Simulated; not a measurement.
Reaction (cleavage of the Si–B bond): `C[SiH2]B(F)S` + `[OH][GeH3]` → `C[SiH2][O][GeH3]` + `FBS`

Gas-phase electronic energies from the program, PBE0-D4/def2-TZVP geometries. CBS: MP2 limit from def2 TZ/QZ plus the TZ coupled-cluster correction, frozen cores. This one scheme is used for every species. For Ge outer-core shells are correlated without core-valence functions, which leaves a few kJ/mol of doubt a bond. Scalar relativity is left out up to krypton. Each species was taken in one conformer, which may not be the lowest.

```json
{"species": "`C[SiH2]B(F)S`", "MP2/def2-QZVPP energy (Eh)": "-853.04735"}
{"species": "`[OH][GeH3]`", "MP2/def2-QZVPP energy (Eh)": "-2153.44856"}
{"species": "`C[SiH2][O][GeH3]`", "MP2/def2-QZVPP energy (Eh)": "-2482.99083"}
{"species": "`FBS`", "MP2/def2-QZVPP energy (Eh)": "-523.55768"}
```

Work out ΔE.

ΔE = (-2482.99083) + (-523.55768) − (-853.04735) − (-2153.44856) = -0.05260 Eh = -33.0 kcal/mol. CCSD(T)/CBS gives -31.2 kcal/mol.

Largest T1 diagnostic among the species: 0.014.

From PBE to PBE0 (25 % exact exchange), in def2-TZVPP and without D4, ΔE moves by −2.3 kcal/mol. Leaving LDA and LC-ωPBE aside and taking each functional with its dispersion term where it has one, the values, not all of them listed here, spread over 8.8 kcal/mol, from BHLYP-D4 to revPBE-D4. At CCSD(T), def2-SVP lies +0.8 kcal/mol from the extrapolated value and def2-TZVPP −0.2 kcal/mol.

Wall-clock times of runs on species here (5 to 12 atoms): revPBE-D4/def2-TZVPP single point (4 runs), 0.35 to 2.3 s each; CCSD(T)/def2-QZVPP single point (2 runs), 29 s to 3.1 min each. They ran on 2 to 4 threads of various Arm Neoverse and Intel Xeon processors (where recorded). Some hosts were shared, so the times are rough. The program was a development build.
